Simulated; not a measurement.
`C[O][Ga]([OH])[Br]` + `O[SiH3]` → `[OH][Ga]([Br])[O][SiH3]` + CH₃OH  (ligand exchange at a Ga–O bond)

Computed with an electronic-structure code on PBE0-D4/def2-TZVP structures; ΔE is electronic, products minus reactants. CCSD(T)/CBS is the MP2 limit (def2-TZVPP, def2-QZVPP) plus CCSD(T) − MP2 in def2-TZVPP, frozen cores. This one scheme is used for every species. Functionals use def2-TZVPP. For Br, Ga outer-core shells are correlated without core-valence functions, which leaves a few kJ/mol of doubt a bond. Scalar relativity is left out up to krypton. One conformer a species, not always the lowest.

| level | ΔE (kJ/mol) | difference from CCSD(T)/CBS |
| --- | --- | --- |
| PBE-D4 | -12.1 | 4.8 |
| B97M-V | -15.5 | 1.4 |
| PBE0-D4 | -16.5 | 0.4 |
| r2SCAN0-D4 | -17.5 | -0.6 |
| ωB97X-V | -16.5 | 0.4 |
| B2PLYP | -15.5 | 1.4 |
| PBE | -11.1 | 5.8 |
| revPBE | -12.2 | 4.7 |
| r2SCAN0 | -17.1 | -0.2 |
| CAM-B3LYP | -15.4 | 1.5 |
| LC-ωPBE | -15.9 | 1.0 |
| RPA@PBE/def2-TZVPP | -17.4 | -0.5 |
| HF/def2-TZVPP | -24.9 | -8.0 |
| MP2/def2-TZVPP | -16.5 | 0.4 |
| CCSD/def2-TZVPP | -18.9 | -2.0 |
| MP2/def2-QZVPP | -16.3 | 0.6 |
| CCSD(T)/CBS | -16.9 | 0 |

Largest T1 diagnostic among the species: 0.012.

In def2-TZVPP, CCSD(T) changes the Hartree–Fock value by +7.3 kJ/mol (the triples alone add +1.3 kJ/mol) and MP2 changes it by +8.4 kJ/mol. Leaving LDA and LC-ωPBE aside and taking each functional with its dispersion term where it has one, the values, not all of them listed here, spread over 9.5 kJ/mol, from BHLYP-D4 to revPBE-D4. From BLYP to BHLYP (50 % exact exchange), in def2-TZVPP and without D4, ΔE moves by −7.3 kJ/mol.

CCSD(T)/CBS has its own doubt, a few kJ/mol and more with outer-core shells, so smaller differences from it don't rank the levels.

Wall times of runs on species here (6 to 9 atoms): revPBE-D4/def2-TZVPP single point (4 runs), 0.8 to 5.5 s each; PBE0-D4/def2-TZVPP single point (4 runs), 1 to 11 s each; B97M-V/def2-TZVPP single point (4 runs), 3.5 to 21 s each; CCSD(T)/def2-QZVPP single point, 87 s. They ran on 2 threads of AMD EPYC 7R13 (where recorded). Some hosts were shared, so the times are rough. The program was a development build.
